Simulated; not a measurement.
**Molecular dynamics of CH₄FNSSi**

Input file:

```yaml
crystal:
  periodic: [false, false, false]
  atoms:
    - { symbol: F, position_ang: [0.251794, 1.978192, 0.581224] }
    - { symbol: C, position_ang: [0.210046, 0.971427, -0.372801] }
    - { symbol: "N", position_ang: [0.682473, -0.267809, 0.177451] }
    - { symbol: Si, position_ang: [-0.904686, -1.386043, 0.10152] }
    - { symbol: S, position_ang: [-1.52219, 0.531001, -0.847291] }
    - { symbol: H, position_ang: [0.788778, 1.347394, -1.246447] }
    - { symbol: H, position_ang: [1.55972, -0.280237, 0.712486] }
    - { symbol: H, position_ang: [0.567548, -1.436648, -0.608194] }
    - { symbol: H, position_ang: [-1.544984, -1.503675, 1.484951] }
basis:
  gaussian: { orbitals: def2-SVP }
hamiltonian:
  xc: pbe
  dispersion: d4
md:
  timestep: 0.5
  n_steps: 200
  ensemble: nve
  temperature: 100.0
  initial_velocities: maxwell_boltzmann
  seed: 6416
```

Launched with:

```bash
$ dft run input.yaml --threads 2 --pin off --max-ram 3072MiB --backend cpu --events-out ev --progress --plain --runs-dir out
```

It starts at the highest image of a converged band. Of that band: The profile has 2 maxima (images 4, 7) with wells between them (image 6): this band takes more than one step, which may be the mechanism or a detour left from its start path. A vibrational analysis at the climbing image gives one clearly imaginary mode, 1375i cm⁻¹: a first-order saddle point.

Output, in part (step lines, the closing report, with atoms numbered from 0):

```
md step     0: t =     0.00 fs  T =   100.0 K  F+E_penalty+E_count = -23995.82680543 eV  E_kin = 0.090482 eV  conserved = -23995.73632343 eV  (31 SCF iters)
md step     1: t =     0.50 fs  T =    99.3 K  F+E_penalty+E_count = -23995.82614574 eV  E_kin = 0.089827 eV  conserved = -23995.73631888 eV  (32 SCF iters)
md step     2: t =     1.00 fs  T =    97.2 K  F+E_penalty+E_count = -23995.82424441 eV  E_kin = 0.087939 eV  conserved = -23995.73630504 eV  (33 SCF iters)
md step     3: t =     1.50 fs  T =    94.0 K  F+E_penalty+E_count = -23995.82132177 eV  E_kin = 0.085037 eV  conserved = -23995.73628472 eV  (33 SCF iters)
md step     4: t =     2.00 fs  T =    90.0 K  F+E_penalty+E_count = -23995.81769594 eV  E_kin = 0.081433 eV  conserved = -23995.73626283 eV  (33 SCF iters)
md step     5: t =     2.50 fs  T =    85.6 K  F+E_penalty+E_count = -23995.81371451 eV  E_kin = 0.077471 eV  conserved = -23995.73624324 eV  (33 SCF iters)
md step     6: t =     3.00 fs  T =    81.2 K  F+E_penalty+E_count = -23995.80969041 eV  E_kin = 0.073462 eV  conserved = -23995.73622877 eV  (32 SCF iters)
md step     7: t =     3.50 fs  T =    77.0 K  F+E_penalty+E_count = -23995.80585400 eV  E_kin = 0.069633 eV  conserved = -23995.73622084 eV  (32 SCF iters)
[... lines left out ...]
Total energy: -23997.50208258 eV, -881.8919354437 hartree
Atom 0 at     0.172116     1.944846     0.650664 Å, force    -0.248637    -0.324659    -0.297507 eV/Å
Atom 1 at     0.141915     0.968593    -0.367767 Å, force     1.723673     0.121764     0.568514 eV/Å
Atom 2 at     0.694490    -0.287599     0.074520 Å, force    -1.534615    -0.367533    -0.166374 eV/Å
Atom 3 at    -0.786211    -1.332300     0.161640 Å, force     0.790251    -0.263097     1.394632 eV/Å
Atom 4 at    -1.529616     0.560449    -0.907068 Å, force    -0.676832    -1.495114     0.332085 eV/Å
Atom 5 at     0.711341     1.429324    -1.205792 Å, force     0.034799     0.043312    -0.031393 eV/Å
Atom 6 at     1.645390    -0.336564     0.452008 Å, force    -0.130233     0.085605     0.016758 eV/Å
Atom 7 at    -0.401600    -2.898112    -0.362614 Å, force    -0.730332     1.935660     0.272753 eV/Å
Atom 8 at    -1.502258    -1.564573     1.746921 Å, force     0.771926     0.264062    -2.089467 eV/Å
Dipole moment:     0.293589    -0.368335    -0.086018 e Å
```

The steps, from the saved trajectory:

```tsv
time (fs)	T (K)	potential energy less start (eV)	conserved less start (meV/atom)
0.0	100	0.000	0.00
3.0	81	0.017	0.01
6.0	61	0.035	0.01
9.0	57	0.039	0.02
12.0	92	0.007	0.03
15.0	243	-0.129	0.06
18.0	722	-0.562	0.09
21.0	1668	-1.419	-0.07
24.0	2443	-2.123	-0.30
27.0	2273	-1.968	-0.19
30.0	1593	-1.351	-0.05
33.0	1098	-0.903	0.03
36.0	1176	-0.974	0.01
39.0	1599	-1.359	-0.33
42.0	1227	-1.019	0.08
45.0	1182	-0.982	-0.26
48.0	859	-0.687	-0.01
51.0	815	-0.646	0.06
54.0	1486	-1.254	-0.03
57.0	2367	-2.054	-0.34
60.0	2288	-1.980	-0.02
63.0	2048	-1.764	-0.18
66.0	1573	-1.333	-0.01
69.0	1308	-1.093	0.02
72.0	1401	-1.178	-0.07
75.0	1364	-1.146	-0.31
78.0	692	-0.533	0.22
81.0	923	-0.747	-0.26
84.0	776	-0.612	-0.08
87.0	737	-0.575	0.14
90.0	1460	-1.233	-0.27
93.0	1497	-1.266	-0.29
96.0	1358	-1.138	0.06
99.0	1951	-1.677	-0.27
```

All steps were run. The conserved energy stayed within 0.38 meV per atom of its start (net change -0.16 meV per atom), so the integration is sound. The system heated up, since it started high on the potential surface and ran downhill. A run of 0.1 ps of so small a system gives no equilibrium averages. The orbitals stay closed-shell, which can raise the energy where a bond breaks towards radicals; this wasn't checked here.

The step under study would form N3–H8 and break Si4–H8. These pairs go: N3–H8 1.41 → 2.86 Å, Si4–H8 1.64 → 1.70 Å. In the last frame they stand as before the step (other bonds may differ from the relaxed reactants and products). These pairs come and go: their bonding changes 8 times, last at 88 of 100 fs, so the outcome isn't settled. It ends as one piece, CH4FNSSi. Pairs count as bonded within 1.25 times the sum of covalent radii (0.12 Å more for H–H).

Last frame:

```xyz
9
Properties=species:S:1:pos:R:3
F 0.172 1.945 0.651
C 0.142 0.969 -0.368
N 0.695 -0.288 0.074
Si -0.786 -1.332 0.162
S -1.530 0.560 -0.907
H 0.711 1.429 -1.206
H 1.645 -0.337 0.452
H -0.402 -2.898 -0.363
H -1.502 -1.565 1.747
```

Time of the run: 110 s on 2 threads of AMD EPYC 9R45 96-Core Processor (Zen 5) (shared host), peak memory 0.15 GiB.
